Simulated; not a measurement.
# One arrangement of a pair

The pair of Li⁺ (SMILES [Li+], atom 1) and C3H6O (SMILES CC(C)=O, atoms 2–11), both closed shells, in one local arrangement (a lower one may exist), relaxed at PBE0-D4/def2-TZVP:

Li1  (-0.289, -0.295, -3.149)
C2  (0.513, -0.129, 1.503)
C3  (-0.496, 0.327, 0.503)
C4  (-0.172, 0.031, -0.983)
O5  (-1.520, 0.886, 0.760)
H6  (0.788, -1.174, 1.333)
H7  (1.427, 0.465, 1.396)
H8  (0.118, -0.003, 2.508)
H9  (-0.402, -1.035, -1.137)
H10  (-0.851, 0.699, -1.533)
H11  (0.884, 0.227, -1.200)
(Å)

Basis: def2-TZVPPD, with def2-QZVPPD for the basis limit; cores frozen in the correlated methods. The outer core shell of Li, Na, Mg and K is correlated. B3LYP uses VWN-RPA correlation. Extrapolation: Hartree–Fock as exp(−7.88 √X), correlation as X^−2.97. Interaction energies count from these two fragments, frozen as in the pair, with the counterpoise correction; negative means bound.

What is the interaction energy by CCSD(T) at an estimated basis limit (MP2 extrapolated from triple and quadruple zeta, plus CCSD(T) − MP2 in triple zeta)? (An estimate is asked for; the value comes from the calculation.)

By the calculation: -10.14 kcal/mol. Hartree–Fock alone gives -7.92 kcal/mol at the basis limit. It counts from the two fragments frozen as in the pair.

The same quantity by other methods in triple zeta, and each one's difference from that estimate:
```json
{"method": "PBE-D4", "E_int (kcal/mol)": "-12.52", "difference": "-2.38"}
{"method": "revPBE-D4", "E_int (kcal/mol)": "-11.93", "difference": "-1.79"}
{"method": "BLYP-D4", "E_int (kcal/mol)": "-12.06", "difference": "-1.92"}
{"method": "r2SCAN-D4", "E_int (kcal/mol)": "-10.40", "difference": "-0.26"}
{"method": "B97M-V", "E_int (kcal/mol)": "-10.40", "difference": "-0.26"}
{"method": "PBE0-D4", "E_int (kcal/mol)": "-11.51", "difference": "-1.37"}
{"method": "B3LYP-D4", "E_int (kcal/mol)": "-11.43", "difference": "-1.29"}
{"method": "HSE06-D4", "E_int (kcal/mol)": "-11.55", "difference": "-1.41"}
{"method": "wB97X-V", "E_int (kcal/mol)": "-10.28", "difference": "-0.14"}
{"method": "wB97M-V", "E_int (kcal/mol)": "-10.54", "difference": "-0.40"}
{"method": "B2PLYP", "E_int (kcal/mol)": "-10.84", "difference": "-0.70"}
{"method": "HF", "E_int (kcal/mol)": "-7.67", "difference": "2.47"}
{"method": "MP2", "E_int (kcal/mol)": "-9.92", "difference": "0.22"}
{"method": "CCSD", "E_int (kcal/mol)": "-9.39", "difference": "0.75"}
{"method": "CCSD(T)", "E_int (kcal/mol)": "-9.71", "difference": "0.43"}
```
Differences are method less estimate.

Which atoms make the shortest contact between the fragments?

Li1 and H10, 1.98 Å apart.

Energy to bend the free fragments (PBE0-D4 minima) into their shapes in the pair, CCSD(T)/def2-TZVPPD: C3H6O 2.14 kcal/mol. This must be added to the interaction energy to get the binding energy from relaxed fragments.

Basis-set superposition shift (counterpoise-corrected less uncorrected): CCSD(T) 0.27; MP2 0.24; HF 0.02; PBE0-D4 0.04; wB97M-V 0.05 kcal/mol.

No T1 diagnostic of these runs exceeds 0.014.

For scale, one of the runs: CCSD(T)/def2-TZVPPD, 275 basis functions, launched by `dft run in.yaml --threads 4 --pin off --events-out ev --progress --plain --max-ram 9574MiB`. Time: 3.5 min of wall clock on 4 CPU threads of an Arm Neoverse V1; the host was shared. Peak host memory: 7.9 GiB.
